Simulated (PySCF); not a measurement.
Two species compared at the same levels of theory.

First species: C₂H₄Cl₂Ga₂.
SMILES: `C#[C][GaH-]1[Cl+][GaH2-][Cl+]1`

Second species: CH3CuNPS (singlet state).
Bonds: Cu1–P2, Cu1–N6, N6–C7, C7–S8. Hydrogens: H3, H4, H5 on P2.

Levels: CAM-B3LYP/def2-SVPD for dipole moment, HOMO energy, LUMO energy, HOMO–LUMO gap, static isotropic polarisability and electronic spatial extent ⟨r²⟩ about the centre of nuclear charge; TDDFT CAM-B3LYP/def2-SVPD for lowest singlet excitation; TDA CAM-B3LYP/def2-SVPD for lowest triplet excitation (Tamm–Dancoff); PBE0-D3(BJ)/def2-SVP for rotational constant A and rotational constant C. Geometries: PBE0-D3(BJ)/def2-SVP. Each structure is a single optimised conformer of the isolated species, non-relativistic unless stated; the electronic structure was computed with PySCF and density fitting.

Values for the first species:

```
Dipole moment                                                     : 0.42 D
HOMO energy                                                       : -9.64 eV
LUMO energy                                                       : -0.32 eV
HOMO–LUMO gap                                                     : 9.32 eV
Lowest singlet excitation                                         : 5.68 eV
Lowest triplet excitation (Tamm–Dancoff)                          : 4.81 eV
Static isotropic polarisability                                   : 104.5 au
Electronic spatial extent ⟨r²⟩ about the centre of nuclear charge : 1776 bohr²
Rotational constant A                                             : 1.705 GHz
Rotational constant C                                             : 0.627 GHz
```

Q: Estimate the same properties for the second species, and the change in each.

A: 
```tsv
property	first	second	second less first
dipole moment	0.42 D	11.34 D	+10.92 D
HOMO energy	-9.64 eV	-7.14 eV	+2.50 eV
LUMO energy	-0.32 eV	-0.41 eV	-0.09 eV
HOMO–LUMO gap	9.32 eV	6.73 eV	-2.59 eV
lowest singlet excitation	5.68 eV	4.27 eV	-1.41 eV
lowest triplet excitation (Tamm–Dancoff)	4.81 eV	4.06 eV	-0.75 eV
static isotropic polarisability	104.5 au	97.5 au	-7.0 au
electronic spatial extent ⟨r²⟩ about the centre of nuclear charge	1776 bohr²	1771 bohr²	-5 bohr²
rotational constant A	1.705 GHz	105.202 GHz	+103.497 GHz
rotational constant C	0.627 GHz	0.567 GHz	-0.060 GHz
```

On the first: The vertical singlet–triplet gap S1 − T1 is 0.87 eV (TDDFT singlet less Tamm–Dancoff triplet; S1: HOMO→LUMO, weight 0.58; T1: HOMO−1→LUMO, weight 0.31, beside HOMO−1→LUMO+4, weight 0.20). In atomic units the dipole is 0.16 e·bohr (1 au = 2.5417 D). Relativistic effects, spin–orbit coupling among them, are left out although an element past zinc is present.

On the second: The 15 singlets span 4.27 to 6.08 eV, and their oscillator strengths add up to 0.67. In atomic units the dipole is 4.46 e·bohr (1 au = 2.5417 D).

Wall time of the runs with 8 to 10 atoms in the input: PBE0-D3(BJ)/def2-SVP geometry optimisation (2 runs), 40 s to 3 min each; TDDFT CAM-B3LYP/def2-SVPD (2 runs), 34 s to 8.2 min each. They ran on one thread of Arm Neoverse N1 or Arm Neoverse V1. This isn't a like-for-like benchmark. The hosts were shared with other jobs, which can slow a run.
